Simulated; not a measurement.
Hf2O2(CH3)4 in a box, plane waves

DFT PBE, spin-orbit coupling, plane waves, PAW, molecule in a box. The geometry was relaxed with Gaussian bases (PBE0; Hf def2-SVP with ECP60, O def2-SVP, C def2-SVP, H def2-SVP).

```yaml
crystal:
  lattice:
    - [11.59, 0.0, 0.0]
    - [0.0, 14.61, 0.0]
    - [0.0, 0.0, 16.14]
  atoms:
    - { symbol: Hf, position: [0.49991458, 0.49984736, 0.60396097] }
    - { symbol: Hf, position: [0.49991458, 0.49984736, 0.42009913] }
    - { symbol: O, position: [0.61156255, 0.50030253, 0.51207125] }
    - { symbol: O, position: [0.38826575, 0.4993922, 0.51207125] }
    - { symbol: C, position: [0.49911044, 0.62815948, 0.68001735] }
    - { symbol: H, position: [0.49890682, 0.69168652, 0.64295291] }
    - { symbol: H, position: [0.4225384, 0.6312601, 0.72093866] }
    - { symbol: H, position: [0.57549008, 0.63168515, 0.72109665] }
    - { symbol: C, position: [0.50071786, 0.37153525, 0.68001735] }
    - { symbol: H, position: [0.50092148, 0.30800821, 0.64295291] }
    - { symbol: H, position: [0.57728991, 0.36843463, 0.72093866] }
    - { symbol: H, position: [0.42433909, 0.36800958, 0.72109665] }
    - { symbol: C, position: [0.49974978, 0.6283347, 0.3442596] }
    - { symbol: H, position: [0.47846678, 0.61305818, 0.27881041] }
    - { symbol: H, position: [0.43655651, 0.67975154, 0.36574411] }
    - { symbol: H, position: [0.58482571, 0.66263518, 0.34399195] }
    - { symbol: C, position: [0.50007938, 0.37136003, 0.3442596] }
    - { symbol: H, position: [0.52136238, 0.38663655, 0.27881041] }
    - { symbol: H, position: [0.56327265, 0.31994319, 0.36574411] }
    - { symbol: H, position: [0.41500259, 0.33705955, 0.34399195] }
basis:
  ecutwfc: 420
  ecutrho_ratio: 4
kpoints:
  mp_grid: { grid: [1, 1, 1] }
hamiltonian:
  xc: pbe
scf:
  occupations: { method: gaussian, width: 0.01 }
output:
  forces: true
  eigenvalues: true
  populations: true
  write_density: true
  write_potential: true
  elf: true
  volumetric_format: npy
magnetization:
  noncollinear: true
  spin_orbit: true
```

Command:
```sh
dft run input.yaml --threads 4 --pin off --max-ram 8192MiB --backend cpu --events-out ev --progress --plain --runs-dir out
```
It took 54 s on 4 threads of Arm Neoverse V1, with other jobs on the host, peak memory 4.9 GiB.

(1) How does the SCF go?

(2) Which levels lie next to the highest filled one (eV, counted from it)?

(3) What forces are left at this geometry, relaxed with Gaussian bases (eV/Å)?

The highest of the empty levels listed lie near the vacuum level and may be states of the box.

The forces come from the other functional as well as from the basis.

No frequency check is given that shows the relaxed geometry to be a minimum, and it was reached by following one of several unstable modes of a saddle point.

## Answers

(1) 
```
SCF iter   1: F=—  HF=-33834.704200 eV  |F-HF|=—  |Δ(HF+E_count)|=         —  Δρ=4.13e-2
preconditioner: auto → Resta (q_TF=auto, 1.550 Å⁻¹)  ε∞=1.2  [insulator: Δε(μ)=7.145 eV  Ē_g=13.974 eV  σ=0.010 eV  W_gap=1.00  n_
spin=Noncollinear: Resta preconditioning applied to the charge; magnetization (m_x, m_y, m_z) channels mix plain (no charge-respon
SCF iter   2: F=—  HF=-33816.888787 eV  |F-HF|=—  |Δ(HF+E_count)|=    1.78e1  Δρ=1.64e-2
SCF iter   3: F=—  HF=-33814.919727 eV  |F-HF|=—  |Δ(HF+E_count)|=    1.97e0  Δρ=8.68e-3
...
SCF iter   6: F=—  HF=-33814.500818 eV  |F-HF|=—  |Δ(HF+E_count)|=   4.31e-4  Δρ=2.47e-4
SCF iter   7: F=—  HF=-33814.501277 eV  |F-HF|=—  |Δ(HF+E_count)|=   4.59e-4  Δρ=6.87e-5
SCF iter   8: F=—  HF=-33814.501223 eV  |F-HF|=—  |Δ(HF+E_count)|=   5.37e-5  Δρ=1.69e-5
SCF iter   9: F=—  HF=-33814.501226 eV  |F-HF|=—  |Δ(HF+E_count)|=   2.78e-6  Δρ=4.29e-6
SCF iter  10: F=-33814.501226 eV  HF=-33814.501226 eV  |F-HF|=1.23e-8  |Δ(HF+E_count)|=   2.68e-7  Δρ=1.17e-6
```

(2) Filled: -1.75, -1.75, -0.83, -0.83, -0.74, -0.74, -0.14, -0.14, 0.00, 0.00. Empty: 3.87, 3.87, 4.04, 4.04, 4.80, 4.80, 4.88, 4.88.

(3) 
```
Hf   0.00  0.00 -0.42
Hf   0.00  0.00  0.42
O   -0.06  0.00  0.00
O    0.06  0.00  0.00
C    0.00 -0.04 -0.06
H    0.00 -0.07  0.06
H    0.07 -0.02 -0.06
H   -0.07 -0.02 -0.06
C    0.00  0.04 -0.06
H    0.00  0.07  0.06
H   -0.07  0.02 -0.06
H    0.07  0.02 -0.06
C    0.00 -0.05  0.05
H    0.02  0.00  0.08
H    0.07 -0.07 -0.02
H   -0.08 -0.05  0.01
C    0.00  0.05  0.05
H   -0.02  0.00  0.08
H   -0.07  0.07 -0.02
H    0.08  0.05  0.01
```
